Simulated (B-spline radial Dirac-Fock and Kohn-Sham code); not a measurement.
## Magnetic form factor of the 4f shell of Bk⁴⁹⁺

System: Bk⁴⁹⁺, configuration [Kr] 4d10 4f2.

These are calculated numbers from a radial B-spline solver; the model is configuration-average Dirac-Fock orbitals. ⟨j_K⟩ is the integral of the 4f radial density with the spherical Bessel function j_K(4πsr), s = sin θ/λ.

Hund's rules give S = 1, L = 5, J = 4 for 4f2, so g = 0.800, and the dipole approximation is F = ⟨j0⟩ + C₂⟨j2⟩ with C₂ = (2 − g)/g = 1.500.

| s (Å⁻¹) | ⟨j0⟩ | ⟨j2⟩ | ⟨j4⟩ | ⟨j6⟩ | F (dipole) |
| --- | --- | --- | --- | --- | --- |
| 0 | 1.0000 | 0.0000 | 0.0000 | 0.0000 | 1.0000 |
| 0.05 | 0.9984 | 0.0006 | 0.0000 | 0.0000 | 0.9994 |
| 0.1 | 0.9937 | 0.0025 | 0.0000 | 0.0000 | 0.9975 |
| 0.15 | 0.9858 | 0.0057 | 0.0000 | 0.0000 | 0.9943 |
| 0.2 | 0.9749 | 0.0100 | 0.0000 | 0.0000 | 0.9899 |
| 0.25 | 0.9610 | 0.0155 | 0.0001 | 0.0000 | 0.9842 |
| 0.3 | 0.9443 | 0.0220 | 0.0002 | 0.0000 | 0.9773 |
| 0.35 | 0.9249 | 0.0296 | 0.0003 | 0.0000 | 0.9692 |
| 0.4 | 0.9029 | 0.0380 | 0.0006 | 0.0000 | 0.9600 |
| 0.45 | 0.8787 | 0.0473 | 0.0009 | 0.0000 | 0.9496 |
| 0.5 | 0.8523 | 0.0572 | 0.0014 | 0.0000 | 0.9381 |
| 0.6 | 0.7940 | 0.0786 | 0.0027 | 0.0001 | 0.9119 |
| 0.7 | 0.7298 | 0.1014 | 0.0048 | 0.0001 | 0.8818 |
| 0.8 | 0.6616 | 0.1244 | 0.0077 | 0.0003 | 0.8482 |
| 0.9 | 0.5914 | 0.1468 | 0.0116 | 0.0006 | 0.8116 |
| 1 | 0.5207 | 0.1677 | 0.0165 | 0.0010 | 0.7723 |
| 1.1 | 0.4514 | 0.1864 | 0.0224 | 0.0016 | 0.7310 |
| 1.2 | 0.3847 | 0.2024 | 0.0291 | 0.0025 | 0.6882 |
| 1.4 | 0.2634 | 0.2246 | 0.0448 | 0.0053 | 0.6002 |
| 1.6 | 0.1627 | 0.2331 | 0.0621 | 0.0096 | 0.5124 |

Radial moments of the shell: ⟨r²⟩ = 0.08631, ⟨r⁴⟩ = 0.01169, ⟨r⁶⟩ = 0.002293 in powers of bohr.
